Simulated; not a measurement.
Am+, 94 electrons, occupied as [Rn] 5f7 7s1.

Calculated with a radial shooting solver on a logarithmic mesh with Libxc functionals: Dirac Kohn-Sham, PBE, spin-unpolarised, spherical densities, finite nucleus; open shells fill j = l - 1/2 first; Fermi nuclear charge, rms radius 5.9048 fm.

Energy parts (hartree):
part                       energy
total                 -30495.9344
kinetic                37959.5071
electron-nucleus      -79257.6295
Hartree                11310.2416
exchange-correlation    -508.0535

Orbitals (lengths in bohr, moments of r in powers of bohr):
orbital,occ.,eigenvalue (hartree),<1/r>
1s1/2,2,-4596.704,129.8
2s1/2,2,-869.2641,33.07
2p1/2,2,-840.2104,33.07
2p3/2,4,-675.0548,23.65
3s1/2,2,-221.8086,11.99
3p1/2,2,-208.3283,11.91
3p3/2,4,-169.9551,9.417
3d3/2,4,-148.4457,9.321
3d5/2,6,-140.8006,8.834
4s1/2,2,-57.67828,5.146
4p1/2,2,-51.49387,5.040
4p3/2,4,-41.32794,4.184
4d3/2,4,-31.44869,4.007
4d5/2,6,-29.59834,3.836
4f5/2,6,-16.59545,3.581
4f7/2,8,-16.10000,3.517
5s1/2,2,-13.09080,2.306
5p1/2,2,-10.62317,2.195
5p3/2,4,-8.12678,1.873
5d3/2,4,-4.49806,1.651
5d5/2,6,-4.12667,1.585
5f5/2,6,-0.33167,1.023
5f7/2,1,-0.28958,0.9874
6s1/2,2,-2.07511,0.9605
6p1/2,2,-1.36218,0.8472
6p3/2,4,-0.97517,0.7077
7s1/2,1,-0.33070,0.3353

The highest occupied level is 5f7/2 at -7.880 eV. Summed over all electrons, <r^2> = 72.93 bohr^2, which gives a Langevin (diamagnetic) susceptibility term of -57.8 x 10^-6 cm^3/mol.

Cost: the run behind this needed 0.19 s of wall time on one thread (processor not recorded).
